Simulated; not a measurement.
Reaction (formal exchange of groups at a C–C bond): `C[Se]CC#N` + `N#[C][GeH]([C]#N)[C]#N` → `N#[C][Ge]([C]#N)([C]#N)[C]#N` + `C[Se]C`

Computed with an electronic-structure code on PBE0-D4/def2-TZVP structures; ΔE is electronic, products minus reactants. CCSD(T)/CBS is the MP2 limit (def2-TZVPP, def2-QZVPP) plus CCSD(T) − MP2 in def2-TZVPP, frozen cores. DFT in def2-TZVPP. For Ge, Se outer-core shells are correlated without core-valence functions, which leaves a few kJ/mol of doubt a bond. Scalar relativity is left out up to krypton. One conformer a species, not always the lowest.

| level | ΔE (kcal/mol) |
| --- | --- |
| PBE-D4 | 3.6 |
| ωB97M-V | 2.3 |
| B2PLYP | 1.3 |
| r2SCAN | 3.1 |
| PBE0 | 3.7 |
| MP2/def2-TZVPP | -0.1 |
| MP2/def2-QZVPP | 0.7 |
| SCS-MP2/def2-QZVPP | 0.1 |

Problem. What does CCSD(T)/CBS give? (An estimate is asked.)

Solution. Computed: +1.3 kcal/mol. The listed levels differ from it by 2.3, 1.0, 0.0, 1.8, 2.4, -1.4, -0.6, -1.2 kcal/mol.

Largest T1 diagnostic among the species: 0.014.

In def2-TZVPP, CCSD(T) changes the Hartree–Fock value by −1.9 kcal/mol (the triples alone add −0.3 kcal/mol) and MP2 changes it by −2.1 kcal/mol.

CCSD(T)/CBS has its own doubt, a few kJ/mol and more with outer-core shells, so smaller differences from it don't rank the levels.

Wall times of runs on species here: CCSD(T)/def2-TZVPP single point (4 runs), 17 s to 4.4 min each. They ran on 2 to 4 threads of various AMD EPYC and Arm Neoverse processors (where recorded), plus one NVIDIA H100 GPU for one of the runs. Some shared hosts and GPUs; development build.
